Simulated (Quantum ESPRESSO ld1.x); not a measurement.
Values are calculated unless marked as measured or tabulated.
Species: Lr LXXV. Configuration: [Ar] 3d10 4s1 (the NIST ground configuration).

Level of theory: scalar-relativistic Kohn-Sham, LDA (Slater exchange, Perdew-Wang correlation), spin-polarised, spherical densities, point nucleus; open shells are filled with parallel spins first (ld1.x of Quantum ESPRESSO 7.5).

Energy parts (eV):
| part | energy |
|---|---|
| total | -875399.0 |
| kinetic | 1128660.0 |
| electron-nucleus | -2112843.8 |
| Hartree | 118506.6 |
| exchange-correlation | -9721.9 |

Orbitals (lengths in bohr, moments of r in powers of bohr; r(90%) holds 90 % of the orbital's charge):
\begin{tabular}{lrrrrr}
orbital & occ. & eigenvalue (eV) & r(90%) & <r> & <r^2> \\ \hline
1s up & 1 & -159507 & 0.0214 & 0.01138 & 0.0001856 \\
1s down & 1 & -159504 & 0.0214 & 0.01138 & 0.0001856 \\
2s up & 1 & -35340.3 & 0.0750 & 0.04768 & 0.002722 \\
2s down & 1 & -35338.6 & 0.0750 & 0.04768 & 0.002722 \\
2p up & 3 & -28985.9 & 0.0758 & 0.04620 & 0.002623 \\
2p down & 3 & -28984.4 & 0.0758 & 0.04620 & 0.002623 \\
3s up & 1 & -12767.9 & 0.179 & 0.1217 & 0.01697 \\
3s down & 1 & -12765.5 & 0.179 & 0.1217 & 0.01697 \\
3p up & 3 & -11019.7 & 0.191 & 0.1278 & 0.01895 \\
3p down & 3 & -11017.0 & 0.191 & 0.1278 & 0.01893 \\
3d up & 5 & -9847.89 & 0.178 & 0.1163 & 0.01568 \\
3d down & 5 & -9845.50 & 0.178 & 0.1162 & 0.01566 \\
4s up & 1 & -6391.32 & 0.338 & 0.2389 & 0.06434 \\
4s down & 0 & -6376.67 & 0.338 & 0.2387 & 0.06426 \\
\end{tabular}

The highest occupied level is 4s up at -6391.3 eV. Summed over all electrons, <r^2> = 0.3902 bohr^2, which gives a Langevin (diamagnetic) susceptibility term of -0.309 x 10^-6 cm^3/mol. Spin moment in Bohr magnetons: 1. The density falls to 0.001 e/bohr^3 at r = 0.58 bohr. For comparison, the ionisation energy in NIST's Atomic Spectra Database is 6390 eV (theoretical). In exact Kohn-Sham theory the highest level is minus the ionisation energy, but local and semilocal functionals leave it too shallow, through self-interaction and a potential that decays too fast; potentials with the right tail come closer.

Beside tabulated values, note that scalar-relativistic runs lack spin-orbit coupling.

The calculation behind this took 1.9 s of wall time on one thread (processor not recorded).
